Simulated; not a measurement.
## Nudged elastic band run: BBrF2H2

The input (input.yaml):

```yaml
crystal:
  periodic: [false, false, false]
  atoms:
    - { symbol: B, position_ang: [-0.006953, -0.459049, -0.163854] }
    - { symbol: F, position_ang: [0.01071, -0.572946, 1.138686] }
    - { symbol: F, position_ang: [1.133848, -0.506111, -0.790581] }
    - { symbol: H, position_ang: [-1.031257, -0.337419, -0.753005] }
    - { symbol: Br, position_ang: [0.028623, 3.045747, 1.188333] }
    - { symbol: H, position_ang: [0.132832, 2.112379, 2.237721] }
basis:
  gaussian: { orbitals: def2-SVP }
hamiltonian:
  xc: hf
neb:
  order_check: false
  images: 7
  f_tol: 0.05
  max_iterations: 60
  final_atoms:
    - { symbol: B, position_ang: [-0.0079611, 0.48001205, -0.46041758] }
    - { symbol: F, position_ang: [0.00284883, -0.07161308, 2.12043647] }
    - { symbol: F, position_ang: [1.13598352, -0.11546685, -0.60864389] }
    - { symbol: H, position_ang: [-1.03444344, -0.09971478, -0.58959432] }
    - { symbol: Br, position_ang: [-0.00998536, 2.39283993, -0.16643908] }
    - { symbol: H, position_ang: [0.18136055, 0.69654374, 2.5619584] }
  initial_path:
    images:
      - { positions_ang: [[-0.006953, -0.459049, -0.163854], [0.01071, -0.572946, 1.138686], [1.133848, -0.506111, -0.790581], [-1.031257, -0.337419, -0.753005], [0.028623, 3.045747, 1.188333], [0.132832, 2.112379, 2.237721]] }
      - { positions_ang: [[-0.00549707, -0.34783959, -0.11865356], [0.0086747, -0.42057345, 1.27555754], [1.1355126, -0.38820943, -0.75425352], [-1.03167883, -0.26108519, -0.70862859], [0.04789473, 2.84062752, 1.06296443], [0.11289686, 1.85968115, 2.1003137]] }
      - { positions_ang: [[-0.00404113, -0.23663019, -0.07345313], [0.00663941, -0.26820091, 1.41242908], [1.1371772, -0.27030786, -0.71792605], [-1.03210065, -0.18475138, -0.66425217], [0.06716645, 2.63550804, 0.93759587], [0.09296172, 1.6069833, 1.9629064]] }
      - { positions_ang: [[-0.0025852, -0.12542078, -0.02825269], [0.00460411, -0.11582836, 1.54930063], [1.13884181, -0.15240629, -0.68159857], [-1.03252248, -0.10841758, -0.61987576], [0.08643818, 2.43038855, 0.8122273], [0.07302658, 1.35428545, 1.82549909]] }
      - { positions_ang: [[-0.00112926, -0.01421138, 0.01694774], [0.00256881, 0.03654419, 1.68617217], [1.14050641, -0.03450472, -0.64527109], [-1.0329443, -0.03208377, -0.57549935], [0.10570991, 2.22526907, 0.68685874], [0.05309144, 1.10158761, 1.68809179]] }
      - { positions_ang: [[-0.00283722, 0.10934448, -0.10239359], [0.00263881, 0.00950487, 1.79473824], [1.13937569, -0.05474525, -0.63611429], [-1.03331909, -0.04899152, -0.57902309], [0.07678609, 2.26716179, 0.47353428], [0.08515871, 1.00032664, 1.90655844]] }
      - { positions_ang: [[-0.00454518, 0.23290033, -0.22173492], [0.00270882, -0.01753445, 1.90330432], [1.13824496, -0.07498578, -0.62695749], [-1.03369387, -0.06589928, -0.58254683], [0.04786228, 2.3090545, 0.26020983], [0.11722599, 0.89906567, 2.1250251]] }
      - { positions_ang: [[-0.00625314, 0.35645619, -0.34107625], [0.00277882, -0.04457376, 2.01187039], [1.13711424, -0.09522632, -0.61780069], [-1.03406865, -0.08280703, -0.58607058], [0.01893846, 2.35094721, 0.04688537], [0.14929327, 0.79780471, 2.34349175]] }
      - { positions_ang: [[-0.0079611, 0.48001205, -0.46041758], [0.00284883, -0.07161308, 2.12043647], [1.13598352, -0.11546685, -0.60864389], [-1.03444344, -0.09971478, -0.58959432], [-0.00998536, 2.39283993, -0.16643908], [0.18136055, 0.69654374, 2.5619584]] }
```

Command:

```bash
$ dft run input.yaml --threads 1 --pin off --max-ram 2048MiB --backend cpu --events-out ev --progress --plain --runs-dir out
```

Output, in part (warnings, iteration lines, the closing report on the highest movable image, with atoms numbered from 0):

```
NEB end point (image 0): max|allowed force component| = 1.843e-2 eV/Å (the criterion of neb.relax_end_points is 1.000e-2)
NEB end point (image 8): max|allowed force component| = 4.315e-3 eV/Å (the criterion of neb.relax_end_points is 1.000e-2)
NEB iter   1: max|band force component| = 5.253e0 eV/Å  barrier→ = 3.4053 eV  barrier← = 2.4368 eV  Δτ_max = 0.2000 Å  (315 SCF iters)
NEB iter   2: max|band force component| = 3.646e0 eV/Å  barrier→ = 2.1999 eV  barrier← = 1.2314 eV  Δτ_max = 0.1943 Å  (277 SCF iters)
NEB iter   3: max|band force component| = 2.741e0 eV/Å  barrier→ = 2.0736 eV  barrier← = 1.1051 eV  Δτ_max = 0.1154 Å  (254 SCF iters)
NEB iter   4: max|band force component| = 2.094e0 eV/Å  barrier→ = 1.8907 eV  barrier← = 0.9222 eV  Δτ_max = 0.0916 Å  (237 SCF iters)
NEB iter   5: max|band force component| = 1.692e0 eV/Å  barrier→ = 1.8615 eV  barrier← = 0.8930 eV  Δτ_max = 0.1034 Å  (237 SCF iters)
NEB iter   6: max|band force component| = 1.320e0 eV/Å  barrier→ = 1.8413 eV  barrier← = 0.8728 eV  Δτ_max = 0.0595 Å  (240 SCF iters)
NEB iter   7: max|band force component| = 8.724e-1 eV/Å  barrier→ = 1.8277 eV  barrier← = 0.8592 eV  CI = image 5  Δτ_max = 0.0978 Å  (243 SCF iters)
NEB iter   8: max|band force component| = 8.713e-1 eV/Å  barrier→ = 2.0560 eV  barrier← = 1.0875 eV  CI = image 5  Δτ_max = 0.0490 Å  (241 SCF iters)
NEB iter   9: max|band force component| = 6.246e-1 eV/Å  barrier→ = 2.0391 eV  barrier← = 1.0706 eV  CI = image 5  Δτ_max = 0.0497 Å  (242 SCF iters)
NEB iter  10: max|band force component| = 5.032e-1 eV/Å  barrier→ = 2.0338 eV  barrier← = 1.0653 eV  CI = image 5  Δτ_max = 0.0493 Å  (245 SCF iters)
NEB iter  11: max|band force component| = 2.158e-1 eV/Å  barrier→ = 2.0332 eV  barrier← = 1.0647 eV  CI = image 5  Δτ_max = 0.0957 Å  (246 SCF iters)
NEB iter  12: max|band force component| = 2.327e0 eV/Å  barrier→ = 2.0327 eV  barrier← = 1.0642 eV  CI = image 5  Δτ_max = 0.0487 Å  (249 SCF iters)
NEB iter  13: max|band force component| = 9.740e-1 eV/Å  barrier→ = 2.0327 eV  barrier← = 1.0642 eV  CI = image 5  Δτ_max = 0.0523 Å  (248 SCF iters)
NEB iter  14: max|band force component| = 2.693e-1 eV/Å  barrier→ = 2.0327 eV  barrier← = 1.0642 eV  CI = image 5  Δτ_max = 0.0139 Å  (248 SCF iters)
NEB iter  15: max|band force component| = 1.544e-1 eV/Å  barrier→ = 2.0327 eV  barrier← = 1.0642 eV  CI = image 5  Δτ_max = 0.0127 Å  (251 SCF iters)
NEB iter  16: max|band force component| = 5.499e-2 eV/Å  barrier→ = 2.0327 eV  barrier← = 1.0642 eV  CI = image 5  Δτ_max = 0.0988 Å  (249 SCF iters)
NEB iter  17: max|band force component| = 1.315e0 eV/Å  barrier→ = 2.0327 eV  barrier← = 1.0642 eV  CI = image 5  Δτ_max = 0.0481 Å  (244 SCF iters)
NEB iter  18: max|band force component| = 8.681e-1 eV/Å  barrier→ = 2.0327 eV  barrier← = 1.0642 eV  CI = image 5  Δτ_max = 0.0726 Å  (247 SCF iters)
NEB iter  19: max|band force component| = 3.518e-1 eV/Å  barrier→ = 2.0327 eV  barrier← = 1.0642 eV  CI = image 5  Δτ_max = 0.0987 Å  (245 SCF iters)
NEB iter  20: max|band force component| = 2.789e0 eV/Å  barrier→ = 2.0327 eV  barrier← = 1.0642 eV  CI = image 5  Δτ_max = 0.0483 Å  (247 SCF iters)
NEB iter  21: max|band force component| = 2.564e-1 eV/Å  barrier→ = 2.0327 eV  barrier← = 1.0642 eV  CI = image 5  Δτ_max = 0.0401 Å  (246 SCF iters)
NEB iter  22: max|band force component| = 6.862e-2 eV/Å  barrier→ = 2.0327 eV  barrier← = 1.0642 eV  CI = image 5  Δτ_max = 0.0815 Å  (246 SCF iters)
NEB iter  23: max|band force component| = 4.369e-1 eV/Å  barrier→ = 2.0327 eV  barrier← = 1.0642 eV  CI = image 5  Δτ_max = 0.0410 Å  (249 SCF iters)
NEB iter  24: max|band force component| = 3.470e-1 eV/Å  barrier→ = 2.0327 eV  barrier← = 1.0642 eV  CI = image 5  Δτ_max = 0.0385 Å  (249 SCF iters)
NEB iter  25: max|band force component| = 3.706e-1 eV/Å  barrier→ = 2.0327 eV  barrier← = 1.0642 eV  CI = image 5  Δτ_max = 0.0194 Å  (249 SCF iters)
NEB iter  26: max|band force component| = 4.311e-1 eV/Å  barrier→ = 2.0327 eV  barrier← = 1.0642 eV  CI = image 5  Δτ_max = 0.0093 Å  (247 SCF iters)
NEB iter  27: max|band force component| = 2.795e-1 eV/Å  barrier→ = 2.0327 eV  barrier← = 1.0642 eV  CI = image 5  Δτ_max = 0.0097 Å  (250 SCF iters)
NEB iter  28: max|band force component| = 2.362e-1 eV/Å  barrier→ = 2.0327 eV  barrier← = 1.0642 eV  CI = image 5  Δτ_max = 0.0048 Å  (248 SCF iters)
NEB iter  29: max|band force component| = 3.763e-2 eV/Å  barrier→ = 2.0327 eV  barrier← = 1.0642 eV  CI = image 5  Δτ_max = 0.0000 Å  (647 SCF iters)
Total energy: -76101.98807676 eV, -2796.6964780406 hartree
Atom 0 at     0.012718     0.144484     0.024936 Å, force     0.000008    -0.000003    -0.000004 eV/Å
Atom 1 at     0.048434    -0.062852     1.524395 Å, force    -0.000004     0.000002     0.000003 eV/Å
Atom 2 at     1.152132    -0.185086    -0.502338 Å, force    -0.000000     0.000001    -0.000003 eV/Å
Atom 3 at    -1.045402    -0.066048    -0.454590 Å, force    -0.000002    -0.000000     0.000004 eV/Å
Atom 4 at     0.037881     2.419078     0.601776 Å, force    -0.000000     0.000001    -0.000000 eV/Å
Atom 5 at     0.062041     1.033025     1.663122 Å, force    -0.000001    -0.000001     0.000000 eV/Å
Dipole moment:    -0.175972    -0.267774     0.179109 e Å
```

The run converged. A vibrational analysis at the climbing image gives one clearly imaginary mode, 1305i cm⁻¹: a first-order saddle point. The orbitals stay closed-shell, which can raise the energy where a bond breaks towards radicals; this wasn't checked here.

Final band (atoms are numbered from 1 in the order of the input):

```csv
image,path coordinate (Å),energy (eV),B1–F2 (Å),Br5–H6 (Å),B1–Br5 (Å)
0,0.00,0.00,1.31,1.41,3.76
1,0.40,0.01,1.31,1.41,3.52
2,0.79,0.07,1.31,1.41,3.26
3,1.19,0.29,1.32,1.41,2.94
4,1.59,1.03,1.37,1.48,2.58
5,1.99,2.03,1.51,1.75,2.35
6,2.51,1.39,1.88,2.17,2.05
7,3.03,1.03,2.35,2.64,1.96
8,3.55,0.97,2.64,3.22,1.94
```

Time of the run: 4.8 min on 1 thread of Arm Neoverse V1, on a shared host, peak memory 0.16 GiB.
